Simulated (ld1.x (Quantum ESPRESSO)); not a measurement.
**Scattering properties, TM potential for Fe**

```json
{"Element": "iron", "Generator": "ld1.x (Quantum ESPRESSO) 7.5", "Type": "norm-conserving Troullier–Martins (Kleinman–Bylander form)", "Functional": "LDA (PZ)", "Relativity": "fully relativistic", "Frozen core": "[Ar]", "Valence charge": "8", "Reference configuration": "3d6 4s1.5 4p0 (charge +0.5)", "Partial waves": "4s (bound): rc 2.40 bohr; 3d (bound): rc 1.65 bohr; 4p (bound, empty): rc 2.20 bohr", "Local potential": "the p channel", "Core correction": "Bessel-smoothed model core inside 1.05 bohr"}
```

Open shells are filled in proportion to 2j + 1 (rel_dist='average').

The phase is arctan(r·u′/u) with u = r·R(r), unwrapped; energies in Ry, scanned from -3 to 5 Ry. A pole is an energy at which the radial function vanishes at the test radius. The pseudo phase is shifted by a multiple of π to meet the all-electron one at the reference energy, and phase errors are pseudo minus all-electron; the curves can meet again beyond the range given. Levels narrower than the energy grid can be missing from the lists of poles.

For each channel, where are the poles, and over which energies does the pseudopotential scatter like the atom?

```
channel  radius (bohr)  reference energy (Ry)  poles, all-electron  poles, pseudo  unbroken range about the reference energy with phases within 0.05 rad  phase error 1 Ry above the reference energy (rad)
      s           2.61                  -0.66                 1.14           1.33                                                              below 2.4                                             +0.012
   p1/2           2.61                  -0.32                 2.09           1.87                                                              below 2.5                                             -0.005
   p3/2           2.61                  -0.32                 2.14           1.87                                                              below 2.4                                             -0.023
   d3/2           2.61                  -0.88          -0.76, 3.82          -0.75                                                              below 0.0                                             +0.063
   d5/2           2.61                  -0.86          -0.74, 3.83          -0.74                                                              below 0.0                                             +0.064
```

Note: ghost state, extra bound levels that the all-electron valence spectrum of the same l lacks: s at -134.4 eV. A true bound ghost makes a file unfit for plane-wave use.

Phases in the s channel:

| E (Ry) | all-electron | pseudo |
| --- | --- | --- |
| -3.00 | 1.286 | 1.291 |
| -2.76 | 1.265 | 1.271 |
| -2.52 | 1.239 | 1.245 |
| -2.28 | 1.206 | 1.212 |
| -2.04 | 1.162 | 1.169 |
| -1.80 | 1.101 | 1.108 |
| -1.56 | 1.010 | 1.018 |
| -1.32 | 0.864 | 0.872 |
| -1.08 | 0.602 | 0.608 |
| -0.84 | 0.119 | 0.121 |
| -0.60 | -0.512 | -0.512 |
| -0.36 | -0.955 | -0.952 |
| -0.12 | -1.194 | -1.187 |
| 0.12 | -1.331 | -1.321 |
| 0.36 | -1.418 | -1.406 |
| 0.60 | -1.479 | -1.464 |
| 0.84 | -1.525 | -1.508 |
| 1.08 | -1.562 | -1.542 |
| 1.32 | -1.593 | -1.570 |
| 1.56 | -1.621 | -1.593 |
| 1.80 | -1.647 | -1.615 |
| 2.04 | -1.672 | -1.634 |
| 2.28 | -1.698 | -1.652 |
| 2.52 | -1.725 | -1.669 |
| 2.76 | -1.754 | -1.687 |
| 3.00 | -1.789 | -1.705 |
| 3.24 | -1.830 | -1.723 |
| 3.48 | -1.883 | -1.743 |
| 3.72 | -1.954 | -1.765 |
| 3.96 | -2.056 | -1.790 |
| 4.20 | -2.217 | -1.819 |
| 4.44 | -2.492 | -1.853 |
| 4.68 | -2.954 | -1.895 |
| 4.92 | -3.516 | -1.949 |

Cost: the calculation behind this took 1.5 s of wall time on one thread (processor not recorded).
